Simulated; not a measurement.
All-electron atom: Ac76+ in [Ne] 3s2 3p1.

Calculated with a radial shooting solver on a logarithmic mesh with Libxc functionals: non-relativistic Kohn-Sham, TPSS, spin-polarised, spherical densities, point nucleus; open shells are filled with parallel spins first (spin-orbit coupling, left out, can overturn this in heavy ions); meta-GGA in the generalised Kohn-Sham scheme; relativity is left out, which matters for an element this heavy.

Energy parts (eV):
part                      energy
total                 -439553.90
kinetic                439538.68
electron-nucleus      -905842.85
Hartree                 31259.35
exchange-correlation    -4509.09

Orbitals (lengths in bohr, moments of r in powers of bohr):
1s up: occ. 1; eigenvalue (eV) -100805.6; <r^4> 3.734e-07
1s down: occ. 1; eigenvalue (eV) -100800.9; <r^4> 3.734e-07
2s up: occ. 1; eigenvalue (eV) -22777.14; <r^4> 0.00005492
2s down: occ. 1; eigenvalue (eV) -22773.83; <r^4> 0.00005484
2p up: occ. 3; eigenvalue (eV) -22321.50; <r^4> 0.00003385
2p down: occ. 3; eigenvalue (eV) -22316.50; <r^4> 0.00003382
3s up: occ. 1; eigenvalue (eV) -9619.261; <r^4> 0.001317
3s down: occ. 1; eigenvalue (eV) -9598.857; <r^4> 0.001322
3p up: occ. 1; eigenvalue (eV) -9448.385; <r^4> 0.001097
3p down: occ. 0; eigenvalue (eV) -9427.882; <r^4> 0.001100

The highest occupied level is 3p up at -9448.4 eV. The spin density at the nucleus is 7.37 e/bohr^3 (1s -6.30, 2s -1.58, 3s 15.24). For comparison, the ionisation energy in NIST's Atomic Spectra Database is 10660 eV (theoretical). In exact Kohn-Sham theory the highest level is minus the ionisation energy, but local and semilocal functionals leave it too shallow, through self-interaction and a potential that decays too fast; potentials with the right tail come closer.

Cost: the run behind this took 0.08 s of wall time on one thread (processor not recorded).
